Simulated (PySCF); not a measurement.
AlAsFH5, neutral, multiplicity 1. Atoms are numbered in the order given.

```xyz
8

Al    -0.6136    -1.5395     0.0000
H     -1.3601    -1.5983     1.3976
H     -1.3601    -1.5983    -1.3976
F      1.0082    -2.0057     0.0000
As     0.0260     1.0860     0.0000
H      0.8811     1.6098     1.1355
H      0.8811     1.6098    -1.1355
H     -0.9974     2.2046     0.0000
```

Geometry: B3LYP-D3(BJ)/def2-SVP.

Level of theory: KT2/pcSseg-1 run with PySCF.

GIAO shieldings, no solvent; atoms alike by connectivity are averaged. δ = σ(ref) − σ: ¹H against TMS (σ = 31.47 ppm); ¹⁹F against CFCl3 (σ = 127.1 ppm); ⁷⁵As against AsH3 (σ = 1919.7 ppm), references at their B3LYP-D3(BJ)/def2-TZVP geometries, non-relativistic.

```json
[
 {"nucleus": "¹H", "atoms": "H2, H3", "count": "2", "δ (ppm)": "5.10"},
 {"nucleus": "¹H", "atoms": "H6, H7, H8", "count": "3", "δ (ppm)": "3.74"},
 {"nucleus": "¹⁹F", "atoms": "F4", "count": "1", "δ (ppm)": "-226.2"},
 {"nucleus": "⁷⁵As", "atoms": "As5", "count": "1", "δ (ppm)": "110.9"}
]
```
